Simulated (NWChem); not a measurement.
Isomers of C2H4N2Si, each optimised at PBE0/def2-SVP with NWChem, gas phase unless a solvent is named. Flexible species stand in one conformer each, which need not be the lowest.  Relative energies count from the lowest isomer at each level and are electronic, without zero-point energy, on those geometries.

A: C1=NC=N[SiH2]1
B: C1=N[SiH2]N=C1
C: N#C/C=N\[SiH3]
D: N#C/N=C\[SiH3]

Which isomer is lowest, and do the levels agree? Levels: PBE0/def2-SVP; PBE/def2-TZVP; B3LYP/def2-TZVP; Hartree-Fock/def2-TZVP; r2SCAN/def2-TZVP; PBE0/def2-TZVP; PW6B95/def2-TZVP.

All put B lowest.
```csv
quantity,A,B,C,D
"relative energy, PBE0/def2-SVP (kcal/mol)",11.1,0.0,20.1,32.8
"relative energy, PBE/def2-TZVP (kcal/mol)",11.7,0.0,18.5,31.8
"relative energy, B3LYP/def2-TZVP (kcal/mol)",13.0,0.0,14.8,30.8
"relative energy, Hartree-Fock/def2-TZVP (kcal/mol)",14.2,0.0,13.8,32.8
"relative energy, r2SCAN/def2-TZVP (kcal/mol)",13.2,0.0,19.7,34.5
"relative energy, PBE0/def2-TZVP (kcal/mol)",12.4,0.0,21.3,35.9
"relative energy, PW6B95/def2-TZVP (kcal/mol)",13.0,0.0,18.8,34.5
```
